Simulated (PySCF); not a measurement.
A species of formula C10H16 has this rotational fingerprint, computed with PBE0/pcSseg-1 in PySCF (dipole) on a GFN2-xTB geometry, gas phase:

| Property | Result |
| --- | --- |
| Rotational constants | A = 2675, B = 797.8, C = 767.1 MHz |
| Dipole components | \|μa\| = 0.71 D, \|μb\| = 0.13 D, \|μc\| = 0.43 D |
| Inertial defect | -163.61 u·Å² |
| κ | -0.97 |

Question: Which structure is it? (One computed conformer of each.)
A. `[CH2:1]=[CH:2][C@:3]12[CH2:4][CH2:5][C@:6]([CH2:7][CH3:8])([CH2:9]1)[CH2:10]2` with C1–C2–C3–C4 -116°, C5–C6–C7–C8 67°
B. adamantane (`C12CC3CC(C2)CC(C1)C3`)
C. `[CH2:1]=[CH:2][CH2:3][C@@H:4]1[C@H:5]2[CH2:6][C@@H:7]1[C@H:8]([CH3:9])[CH2:10]2` with C1–C2–C3–C4 -124°, C2–C3–C4–C5 168°
D. `[CH2:1]=[C:2]([CH3:3])[C@H:4]1[C@@H:5]2[CH2:6][CH2:7][CH2:8][CH2:9][C@H:10]12` with C1–C2–C4–C5 -36°, C2–C4–C5–C6 -139°, C4–C5–C6–C7 -55°, C5–C6–C7–C8 -49°, C6–C7–C8–C9 68°
E. `[CH2:1]=[CH:2][C@@:3]1([CH2:4][CH2:5][CH3:6])[CH2:7][CH2:8][C:9]1=[CH2:10]` with C1–C2–C3–C4 -79°, C2–C3–C4–C5 -60°, C3–C4–C5–C6 -179°
F. `[CH2:1]1[CH2:2][C@@H:3]2[CH2:4][C@@H:5]2[C@@H:6]([CH:7]2[CH2:8][CH2:9]2)[CH2:10]1` with C5–C6–C7–C8 -156°, C10–C1–C2–C3 -51°, C1–C2–C3–C4 90°, C2–C3–C4–C5 -110°, C3–C4–C5–C6 111°

Answer: D. It is C=C(C)[C@H]1[C@@H]2CCCC[C@@H]21, a near-prolate asymmetric top, point group C1. The candidates at the same level (rigid rotor, commonest isotopes):

```
                             SMILES  A (MHz)  B (MHz)  C (MHz)  μa (D)  μb (D)  μc (D)  Δ (u·Å²)  point group                        rotor
  C1C[C@@H]2C[C@@H]2[C@@H](C2CC2)C1     2433    975.6    808.7    0.01    0.12    0.15   -100.78           C1               asymmetric top
                 C1C2CC3CC1CC(C2)C3     1709     1709     1709    0.00    0.00    0.00   -295.63           Td                spherical top
               C=C[C@@]1(CCC)CCC1=C     1563     1041    836.8    0.00    0.04    0.35   -204.63           C1               asymmetric top
    C=C(C)[C@H]1[C@@H]2CCCC[C@@H]21     2675    797.8    767.1    0.71    0.13    0.43   -163.61           C1  near-prolate asymmetric top
          C=C[C@]12CC[C@](CC)(C1)C2     2748    882.5    810.3    0.44    0.15    0.11   -132.92           C1  near-prolate asymmetric top
C=CC[C@@H]1[C@H]2C[C@@H]1[C@H](C)C2     2147    990.0    838.5    0.16    0.22    0.02   -143.11           C1               asymmetric top
```

`C=C[C@]12CC[C@](CC)(C1)C2` has B 11 % too high; `C=CC[C@@H]1[C@H]2C[C@@H]1[C@H](C)C2` has B 24 % too high; `C=C[C@@]1(CCC)CCC1=C` has A 42 % too low; `C1C2CC3CC1CC(C2)C3` has C 123 % too high; `C1C[C@@H]2C[C@@H]2[C@@H](C2CC2)C1` has B 22 % too high. No structure here is proved a minimum.

Timing: 6 timed runs behind this (PBE0/pcSseg-1 NMR shielding; inputs of 26 atoms) took 62 s to 6.5 min of wall time each (median 1.7 min), on one thread of Arm Neoverse N1 or Intel Xeon at 2.5 GHz (where recorded). Some hosts were shared, so the times are rough.
